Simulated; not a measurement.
Relaxation of C₁₀H₁₂HfO₂⁺, that is HfCp2(OH)2 with one electron fewer (charge 1, doublet) with UKS PBE-D4/def2-SVP.

Positions (Å) and forces (eV/Å) at steps 12, 13, 14, 15, 16, 17, 18 of 18:

```xyz
25
step=12 energy=-15936.1038 eV rejected
Hf    0.717    0.000   -0.002    0.337    0.002   -0.005
C    -1.476    0.489    1.465    0.006   -0.008   -0.244
C    -0.400    1.248    1.977   -0.103    0.043    0.069
C     0.551    0.327    2.509    0.215    0.146    0.177
C     0.083   -1.017    2.279   -0.433    0.013   -0.023
C    -1.167   -0.921    1.634    0.186   -0.092   -0.064
H    -2.405    0.893    1.043   -0.039   -0.008    0.048
H    -0.339    2.341    2.028    0.039    0.001   -0.043
H     1.467    0.595    3.045    0.113    0.025    0.031
H     0.570   -1.932    2.629    0.100   -0.083   -0.086
H    -1.810   -1.759    1.338   -0.042   -0.022    0.060
C     0.532   -0.334   -2.511    0.213   -0.151   -0.186
C     0.073    1.013   -2.282   -0.433   -0.004    0.031
C    -1.173    0.926   -1.628    0.184    0.080    0.060
C    -1.488   -0.482   -1.453   -0.002    0.018    0.243
C    -0.420   -1.248   -1.971   -0.097   -0.048   -0.058
H     1.442   -0.609   -3.054    0.119   -0.027   -0.032
H     0.562    1.924   -2.639    0.102    0.084    0.085
H    -1.809    1.768   -1.330   -0.042    0.021   -0.058
H    -2.416   -0.880   -1.024   -0.039    0.009   -0.047
H    -0.365   -2.342   -2.019    0.038    0.003    0.040
O     1.963    1.477   -0.016   -0.333   -0.263    0.019
H     2.672    2.129   -0.058    0.121    0.124   -0.007
O     1.963   -1.478    0.003   -0.335    0.264   -0.016
H     2.673   -2.128    0.039    0.124   -0.126    0.006
25
step=13 energy=-15936.1269 eV
Hf    0.714    0.000   -0.003    0.042    0.000    0.000
C    -1.470    0.489    1.443   -0.022    0.011   -0.007
C    -0.402    1.246    1.980    0.005    0.005   -0.016
C     0.551    0.326    2.515    0.005    0.014    0.026
C     0.071   -1.019    2.277   -0.036   -0.010   -0.022
C    -1.166   -0.924    1.618    0.037   -0.008    0.004
H    -2.406    0.894    1.038    0.001   -0.001    0.004
H    -0.328    2.339    2.011   -0.003    0.004   -0.001
H     1.477    0.591    3.042    0.010    0.003    0.006
H     0.577   -1.941    2.584    0.010   -0.012    0.005
H    -1.816   -1.762    1.339   -0.004    0.001    0.004
C     0.532   -0.333   -2.518    0.006   -0.014   -0.025
C     0.060    1.015   -2.281   -0.036    0.011    0.022
C    -1.172    0.929   -1.612    0.036    0.006   -0.004
C    -1.483   -0.482   -1.431   -0.023   -0.009    0.008
C    -0.423   -1.246   -1.973    0.005   -0.006    0.015
H     1.453   -0.605   -3.050    0.011   -0.003   -0.006
H     0.569    1.933   -2.594    0.010    0.012   -0.005
H    -1.816    1.771   -1.331   -0.004   -0.001   -0.003
H    -2.419   -0.880   -1.020    0.002    0.001   -0.004
H    -0.354   -2.341   -2.002   -0.003   -0.003    0.001
O     1.938    1.488   -0.009    0.113    0.071   -0.032
H     2.686    2.099   -0.112   -0.138   -0.086    0.035
O     1.938   -1.488   -0.005    0.114   -0.071    0.031
H     2.688   -2.097    0.094   -0.139    0.086   -0.034
25
step=14 energy=-15936.1268 eV rejected
Hf    0.705   -0.001   -0.002   -0.086   -0.003   -0.001
C    -1.466    0.484    1.466    0.007    0.024   -0.024
C    -0.399    1.248    1.999    0.003   -0.024   -0.027
C     0.562    0.334    2.535   -0.029    0.017   -0.075
C     0.085   -1.014    2.301   -0.019   -0.002   -0.053
C    -1.153   -0.927    1.643    0.027   -0.017   -0.013
H    -2.407    0.885    1.069    0.013   -0.012   -0.012
H    -0.335    2.342    2.026    0.011    0.002    0.009
H     1.490    0.603    3.056   -0.007    0.002    0.001
H     0.597   -1.934    2.608    0.005    0.001    0.005
H    -1.802   -1.769    1.372    0.001    0.009   -0.005
C     0.542   -0.341   -2.538   -0.028   -0.017    0.075
C     0.074    1.010   -2.304   -0.019    0.001    0.053
C    -1.159    0.931   -1.637    0.026    0.016    0.013
C    -1.478   -0.478   -1.455    0.005   -0.023    0.025
C    -0.419   -1.248   -1.993    0.005    0.023    0.026
H     1.466   -0.616   -3.065   -0.007   -0.003   -0.001
H     0.589    1.927   -2.616    0.005   -0.001   -0.005
H    -1.802    1.778   -1.362    0.001   -0.007    0.004
H    -2.419   -0.872   -1.051    0.014    0.010    0.012
H    -0.361   -2.343   -2.018    0.011   -0.001   -0.010
O     1.923    1.486   -0.015    0.066    0.059   -0.010
H     2.620    2.156   -0.064   -0.033   -0.022    0.010
O     1.923   -1.488    0.001    0.060   -0.054    0.010
H     2.623   -2.156    0.045   -0.032    0.021   -0.009
25
step=15 energy=-15936.1295 eV
Hf    0.718    0.000   -0.002    0.010    0.000   -0.002
C    -1.471    0.489    1.441    0.074   -0.016   -0.014
C    -0.402    1.248    1.974   -0.014   -0.008    0.043
C     0.552    0.331    2.517   -0.019   -0.006   -0.032
C     0.074   -1.017    2.278    0.042    0.032    0.020
C    -1.159   -0.924    1.614   -0.072   -0.005    0.005
H    -2.408    0.891    1.038   -0.002   -0.004   -0.003
H    -0.331    2.342    2.006    0.001   -0.004   -0.001
H     1.477    0.598    3.044   -0.005   -0.001    0.000
H     0.582   -1.938    2.588   -0.007    0.015   -0.011
H    -1.809   -1.763    1.337    0.001   -0.003    0.001
C     0.533   -0.338   -2.519   -0.021    0.005    0.030
C     0.063    1.013   -2.281    0.041   -0.034   -0.019
C    -1.165    0.928   -1.608   -0.070    0.007   -0.004
C    -1.483   -0.482   -1.430    0.074    0.013    0.011
C    -0.422   -1.248   -1.968   -0.012    0.009   -0.041
H     1.453   -0.612   -3.053   -0.006    0.001    0.001
H     0.574    1.931   -2.598   -0.007   -0.015    0.012
H    -1.809    1.771   -1.329    0.001    0.004    0.000
H    -2.420   -0.878   -1.020   -0.001    0.004    0.003
H    -0.357   -2.343   -1.997    0.001    0.004    0.001
O     1.940    1.487   -0.011    0.058    0.037   -0.018
H     2.663    2.129   -0.079   -0.063   -0.036    0.016
O     1.940   -1.488   -0.002    0.058   -0.037    0.018
H     2.665   -2.127    0.061   -0.064    0.036   -0.016
25
step=16 energy=-15936.1316 eV
Hf    0.721    0.000   -0.003   -0.017    0.000    0.001
C    -1.467    0.488    1.440   -0.001   -0.004   -0.004
C    -0.403    1.250    1.976    0.006    0.002    0.010
C     0.554    0.335    2.516   -0.001    0.000   -0.005
C     0.079   -1.013    2.278   -0.002    0.005    0.009
C    -1.157   -0.924    1.616    0.004    0.003    0.000
H    -2.406    0.888    1.036   -0.002   -0.002   -0.002
H    -0.335    2.344    2.007   -0.002   -0.004   -0.002
H     1.478    0.605    3.044   -0.001   -0.003   -0.001
H     0.589   -1.932    2.587    0.001    0.001    0.001
H    -1.806   -1.765    1.342    0.002    0.001   -0.003
C     0.535   -0.342   -2.519   -0.001    0.000    0.006
C     0.068    1.009   -2.281   -0.002   -0.005   -0.009
C    -1.163    0.928   -1.610    0.004   -0.003   -0.001
C    -1.479   -0.481   -1.428   -0.002    0.003    0.003
C    -0.422   -1.250   -1.970    0.006   -0.002   -0.010
H     1.454   -0.618   -3.053   -0.002    0.003    0.001
H     0.582    1.925   -2.596    0.000    0.000   -0.002
H    -1.805    1.773   -1.333    0.001   -0.001    0.003
H    -2.417   -0.876   -1.017   -0.003    0.002    0.002
H    -0.360   -2.345   -1.998   -0.002    0.004    0.001
O     1.941    1.487   -0.016    0.015    0.012   -0.002
H     2.638    2.156   -0.048   -0.008    0.004    0.004
O     1.941   -1.487    0.001    0.015   -0.011    0.005
H     2.640   -2.156    0.029   -0.008   -0.004   -0.004
25
step=17 energy=-15936.1319 eV
Hf    0.723    0.000   -0.003   -0.035    0.000    0.002
C    -1.465    0.486    1.438   -0.002   -0.004   -0.001
C    -0.403    1.251    1.977    0.008    0.009   -0.011
C     0.555    0.339    2.516   -0.005   -0.001    0.013
C     0.082   -1.010    2.281   -0.004    0.000   -0.015
C    -1.151   -0.925    1.616    0.007   -0.006    0.005
H    -2.403    0.884    1.032    0.000    0.001    0.003
H    -0.338    2.345    2.006    0.001   -0.002    0.001
H     1.479    0.609    3.045   -0.002    0.002   -0.001
H     0.595   -1.928    2.591    0.001   -0.002    0.001
H    -1.797   -1.767    1.338    0.000    0.001    0.003
C     0.536   -0.346   -2.519   -0.005    0.001   -0.014
C     0.071    1.007   -2.284   -0.003    0.000    0.017
C    -1.158    0.929   -1.610    0.005    0.005   -0.007
C    -1.478   -0.480   -1.427   -0.001    0.006    0.000
C    -0.423   -1.251   -1.971    0.008   -0.011    0.011
H     1.455   -0.622   -3.054   -0.002   -0.002    0.001
H     0.586    1.921   -2.601    0.001    0.002   -0.001
H    -1.797    1.775   -1.330    0.000    0.000   -0.002
H    -2.415   -0.871   -1.014    0.000   -0.002   -0.002
H    -0.364   -2.346   -1.998    0.001    0.002   -0.001
O     1.940    1.488   -0.018    0.086    0.084    0.002
H     2.615    2.184   -0.028   -0.072   -0.070    0.000
O     1.940   -1.490    0.005    0.087   -0.084   -0.003
H     2.616   -2.183    0.012   -0.073    0.071    0.000
25
step=18 energy=-15936.1322 eV
Hf    0.722    0.000   -0.003   -0.011    0.000    0.000
C    -1.465    0.485    1.439   -0.008   -0.002   -0.006
C    -0.403    1.251    1.977    0.002   -0.001    0.000
C     0.555    0.339    2.517    0.007    0.003    0.000
C     0.083   -1.010    2.281   -0.007    0.002   -0.003
C    -1.151   -0.925    1.617    0.007   -0.001   -0.001
H    -2.404    0.883    1.034    0.000    0.000    0.000
H    -0.338    2.345    2.006    0.000   -0.001    0.001
H     1.478    0.610    3.046    0.000    0.000   -0.001
H     0.597   -1.928    2.592    0.001   -0.002    0.001
H    -1.797   -1.768    1.341    0.000    0.001    0.000
C     0.536   -0.346   -2.520    0.008   -0.003    0.000
C     0.072    1.007   -2.284   -0.008   -0.002    0.003
C    -1.157    0.930   -1.611    0.007    0.000    0.002
C    -1.477   -0.479   -1.428   -0.008    0.003    0.006
C    -0.423   -1.251   -1.971    0.002    0.001    0.000
H     1.454   -0.623   -3.055    0.001    0.000    0.000
H     0.588    1.921   -2.601    0.002    0.002   -0.001
H    -1.797    1.776   -1.332    0.000    0.000    0.000
H    -2.415   -0.870   -1.016    0.000    0.000    0.000
H    -0.364   -2.346   -1.998    0.000    0.001   -0.001
O     1.940    1.489   -0.017    0.011    0.005    0.002
H     2.613    2.184   -0.026   -0.008   -0.005   -0.002
O     1.940   -1.490    0.003    0.011   -0.005   -0.002
H     2.614   -2.184    0.009   -0.008    0.005    0.002
```

In the def2 sets Hf takes a core potential; there is no spin–orbit coupling. The relaxation made no stability test and no search for a lower SCF solution. No other spin state of charge 1 was run.

Cost: the PBE-D4/def2-SVP relaxation behind this (25 atoms in its input) took 53 s on 4 threads of AMD EPYC 9R45. Launch command: `dft run in.yaml --threads 4 --pin off --events-out ev --progress --plain --max-ram 6963MiB`. The host was shared, so the time is rough. The program was a development build.
